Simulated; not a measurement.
Program: an electronic-structure code.

input.yaml

```yaml
crystal:
  periodic: [false, false, false]
  atoms:
    - { symbol: B, position_ang: [0.0, 0.0, 0.0] }
    - { symbol: H, position_ang: [0.0, 0.0, 1.54] }
    - { symbol: F, position_ang: [1.1431, 0.0, -0.66] }
    - { symbol: C, position_ang: [-1.3856, 0.0, -0.8] }
    - { symbol: H, position_ang: [-1.9458, -0.9305, -0.5708] }
    - { symbol: H, position_ang: [-1.9898, 0.8797, -0.4946] }
    - { symbol: H, position_ang: [-1.1839, 0.0508, -1.8903] }
    - { symbol: S, position_ang: [0.0982, 2.076, 0.6906] }
    - { symbol: H, position_ang: [0.6507, 2.1151, 1.9763] }
    - { symbol: H, position_ang: [0.0413, 0.8741, 1.6662] }
basis:
  gaussian: { orbitals: "6-31G*" }
hamiltonian:
  xc: pbe
  dispersion: d4
neb:
  order_check: false
  images: 9
  f_tol: 0.03
  max_iterations: 60
  final_atoms:
    - { symbol: B, position_ang: [0.0, 0.0, 0.0] }
    - { symbol: H, position_ang: [0.0, 0.0, 1.54] }
    - { symbol: F, position_ang: [1.1431, 0.0, -0.66] }
    - { symbol: C, position_ang: [-1.3856, 0.0, -0.8] }
    - { symbol: H, position_ang: [-1.9458, -0.9305, -0.5708] }
    - { symbol: H, position_ang: [-1.9898, 0.8797, -0.4946] }
    - { symbol: H, position_ang: [-1.1839, 0.0508, -1.8903] }
    - { symbol: S, position_ang: [0.0982, 2.076, 0.6906] }
    - { symbol: H, position_ang: [0.6507, 2.1151, 1.9763] }
    - { symbol: H, position_ang: [0.0413, 0.8741, 1.6662] }
  initial_path:
    images:
      - { positions_ang: [[0.0, 0.0, 0.0], [0.0, 0.0, 1.54], [1.1431, 0.0, -0.66], [-1.3856, 0.0, -0.8], [-1.9458, -0.9305, -0.5708], [-1.9898, 0.8797, -0.4946], [-1.1839, 0.0508, -1.8903], [0.0982, 2.076, 0.6906], [0.6507, 2.1151, 1.9763], [0.0413, 0.8741, 1.6662]] }
      - { positions_ang: [[0.0, 0.0, 0.0], [0.0, 0.0, 1.54], [1.1431, 0.0, -0.66], [-1.3856, 0.0, -0.8], [-1.9458, -0.9305, -0.5708], [-1.9898, 0.8797, -0.4946], [-1.1839, 0.0508, -1.8903], [0.0982, 2.076, 0.6906], [0.6507, 2.1151, 1.9763], [0.0413, 0.8741, 1.6662]] }
      - { positions_ang: [[0.0, 0.0, 0.0], [0.0, 0.0, 1.54], [1.1431, 0.0, -0.66], [-1.3856, 0.0, -0.8], [-1.9458, -0.9305, -0.5708], [-1.9898, 0.8797, -0.4946], [-1.1839, 0.0508, -1.8903], [0.0982, 2.076, 0.6906], [0.6507, 2.1151, 1.9763], [0.0413, 0.8741, 1.6662]] }
      - { positions_ang: [[0.0, 0.0, 0.0], [0.0, 0.0, 1.54], [1.1431, 0.0, -0.66], [-1.3856, 0.0, -0.8], [-1.9458, -0.9305, -0.5708], [-1.9898, 0.8797, -0.4946], [-1.1839, 0.0508, -1.8903], [0.0982, 2.076, 0.6906], [0.6507, 2.1151, 1.9763], [0.0413, 0.8741, 1.6662]] }
      - { positions_ang: [[0.0, 0.0, 0.0], [0.0, 0.0, 1.54], [1.1431, 0.0, -0.66], [-1.3856, 0.0, -0.8], [-1.9458, -0.9305, -0.5708], [-1.9898, 0.8797, -0.4946], [-1.1839, 0.0508, -1.8903], [0.0982, 2.076, 0.6906], [0.6507, 2.1151, 1.9763], [0.0413, 0.8741, 1.6662]] }
      - { positions_ang: [[0.0, 0.0, 0.0], [0.0, 0.0, 1.54], [1.1431, 0.0, -0.66], [-1.3856, 0.0, -0.8], [-1.9458, -0.9305, -0.5708], [-1.9898, 0.8797, -0.4946], [-1.1839, 0.0508, -1.8903], [0.0982, 2.076, 0.6906], [0.6507, 2.1151, 1.9763], [0.0413, 0.8741, 1.6662]] }
      - { positions_ang: [[0.0, 0.0, 0.0], [0.0, 0.0, 1.54], [1.1431, 0.0, -0.66], [-1.3856, 0.0, -0.8], [-1.9458, -0.9305, -0.5708], [-1.9898, 0.8797, -0.4946], [-1.1839, 0.0508, -1.8903], [0.0982, 2.076, 0.6906], [0.6507, 2.1151, 1.9763], [0.0413, 0.8741, 1.6662]] }
      - { positions_ang: [[0.0, 0.0, 0.0], [0.0, 0.0, 1.54], [1.1431, 0.0, -0.66], [-1.3856, 0.0, -0.8], [-1.9458, -0.9305, -0.5708], [-1.9898, 0.8797, -0.4946], [-1.1839, 0.0508, -1.8903], [0.0982, 2.076, 0.6906], [0.6507, 2.1151, 1.9763], [0.0413, 0.8741, 1.6662]] }
      - { positions_ang: [[0.0, 0.0, 0.0], [0.0, 0.0, 1.54], [1.1431, 0.0, -0.66], [-1.3856, 0.0, -0.8], [-1.9458, -0.9305, -0.5708], [-1.9898, 0.8797, -0.4946], [-1.1839, 0.0508, -1.8903], [0.0982, 2.076, 0.6906], [0.6507, 2.1151, 1.9763], [0.0413, 0.8741, 1.6662]] }
      - { positions_ang: [[0.0, 0.0, 0.0], [0.0, 0.0, 1.54], [1.1431, 0.0, -0.66], [-1.3856, 0.0, -0.8], [-1.9458, -0.9305, -0.5708], [-1.9898, 0.8797, -0.4946], [-1.1839, 0.0508, -1.8903], [0.0982, 2.076, 0.6906], [0.6507, 2.1151, 1.9763], [0.0413, 0.8741, 1.6662]] }
      - { positions_ang: [[0.0, 0.0, 0.0], [0.0, 0.0, 1.54], [1.1431, 0.0, -0.66], [-1.3856, 0.0, -0.8], [-1.9458, -0.9305, -0.5708], [-1.9898, 0.8797, -0.4946], [-1.1839, 0.0508, -1.8903], [0.0982, 2.076, 0.6906], [0.6507, 2.1151, 1.9763], [0.0413, 0.8741, 1.6662]] }
```

Run as:

```bash
$ dft run input.yaml --threads 1 --pin off --max-ram 2048MiB --backend cpu --events-out ev --progress --plain --runs-dir out
```

Question: What happens?

Answer: The program refused the input.

```
Error: invalid value for `neb.final_atoms`: is identical to crystal.atoms — the two endpoints must differ for a path to exist
```
